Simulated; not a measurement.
Neutral titanium, 22 electrons, occupied as [Ar] 3d2 4s2 (the NIST ground configuration). Calculated with a radial shooting solver on a logarithmic mesh with Libxc functionals: scalar-relativistic Kohn-Sham, BLYP, spin-polarised, spherical densities, point nucleus; open shells are filled with parallel spins first.

Normalised radial functions P(r) = r R(r), r in bohr:

| r | 3p up | 3d up | 3d down |
|---|---|---|---|
| 0.003432 | 0.0015 | 0.0000 | 0.0000 |
| 0.003932 | 0.0019 | 0.0000 | 0.0000 |
| 0.004505 | 0.0025 | 0.0000 | 0.0000 |
| 0.005161 | 0.0032 | 0.0000 | 0.0000 |
| 0.005913 | 0.0041 | 0.0000 | 0.0000 |
| 0.006774 | 0.0053 | 0.0000 | 0.0000 |
| 0.007761 | 0.0069 | 0.0000 | 0.0000 |
| 0.008891 | 0.0089 | 0.0000 | 0.0000 |
| 0.01019 | 0.0114 | 0.0001 | 0.0001 |
| 0.01167 | 0.0147 | 0.0001 | 0.0001 |
| 0.01337 | 0.0188 | 0.0001 | 0.0001 |
| 0.01532 | 0.0241 | 0.0002 | 0.0002 |
| 0.01755 | 0.0308 | 0.0003 | 0.0003 |
| 0.02011 | 0.0392 | 0.0004 | 0.0004 |
| 0.02304 | 0.0497 | 0.0006 | 0.0006 |
| 0.02639 | 0.0627 | 0.0010 | 0.0009 |
| 0.03024 | 0.0788 | 0.0014 | 0.0013 |
| 0.03464 | 0.0983 | 0.0020 | 0.0020 |
| 0.03969 | 0.1220 | 0.0029 | 0.0028 |
| 0.04547 | 0.1501 | 0.0042 | 0.0041 |
| 0.0521 | 0.1831 | 0.0061 | 0.0059 |
| 0.05968 | 0.2211 | 0.0087 | 0.0084 |
| 0.06838 | 0.2639 | 0.0124 | 0.0119 |
| 0.07834 | 0.3107 | 0.0174 | 0.0168 |
| 0.08975 | 0.3602 | 0.0244 | 0.0235 |
| 0.1028 | 0.4100 | 0.0338 | 0.0326 |
| 0.1178 | 0.4568 | 0.0463 | 0.0448 |
| 0.135 | 0.4962 | 0.0629 | 0.0608 |
| 0.1546 | 0.5226 | 0.0844 | 0.0816 |
| 0.1772 | 0.5295 | 0.1119 | 0.1081 |
| 0.203 | 0.5101 | 0.1462 | 0.1412 |
| 0.2325 | 0.4581 | 0.1881 | 0.1817 |
| 0.2664 | 0.3688 | 0.2381 | 0.2300 |
| 0.3052 | 0.2400 | 0.2962 | 0.2860 |
| 0.3497 | 0.0741 | 0.3615 | 0.3489 |
| 0.4006 | -0.1221 | 0.4323 | 0.4172 |
| 0.459 | -0.3360 | 0.5060 | 0.4881 |
| 0.5259 | -0.5504 | 0.5789 | 0.5582 |
| 0.6025 | -0.7458 | 0.6469 | 0.6235 |
| 0.6903 | -0.9020 | 0.7051 | 0.6796 |
| 0.7908 | -1.0012 | 0.7479 | 0.7213 |
| 0.906 | -1.0329 | 0.7709 | 0.7442 |
| 1.038 | -0.9966 | 0.7720 | 0.7465 |
| 1.189 | -0.9023 | 0.7516 | 0.7287 |
| 1.363 | -0.7672 | 0.7120 | 0.6933 |
| 1.561 | -0.6121 | 0.6567 | 0.6437 |
| 1.788 | -0.4571 | 0.5899 | 0.5841 |
| 2.049 | -0.3182 | 0.5160 | 0.5184 |
| 2.347 | -0.2054 | 0.4391 | 0.4497 |
| 2.689 | -0.1220 | 0.3631 | 0.3814 |
| 3.081 | -0.0661 | 0.2908 | 0.3156 |
| 3.53 | -0.0323 | 0.2247 | 0.2538 |
| 4.044 | -0.0140 | 0.1668 | 0.1974 |
| 4.634 | -0.0053 | 0.1183 | 0.1478 |
| 5.309 | -0.0017 | 0.0796 | 0.1058 |
| 6.082 | -0.0005 | 0.0504 | 0.0720 |
| 6.968 | -0.0001 | 0.0298 | 0.0461 |
| 7.983 | 0.0000 | 0.0163 | 0.0277 |
| 9.146 | 0.0000 | 0.0081 | 0.0154 |
| 10.48 | 0.0000 | 0.0037 | 0.0078 |
| 12.01 | 0.0000 | 0.0015 | 0.0036 |

3p up: eigenvalue -39.216 eV, 1 radial node at r = 0.369 bohr, <r> = 1.09 bohr, 90 % of the charge inside 1.68 bohr. 3d up: eigenvalue -4.638 eV, 0 radial nodes, <r> = 1.58 bohr, 90 % of the charge inside 2.81 bohr. 3d down (empty): eigenvalue -3.269 eV, 0 radial nodes, <r> = 1.70 bohr, 90 % of the charge inside 3.10 bohr.

Timing: the calculation behind this took 0.18 s of wall time on one thread (processor not recorded).
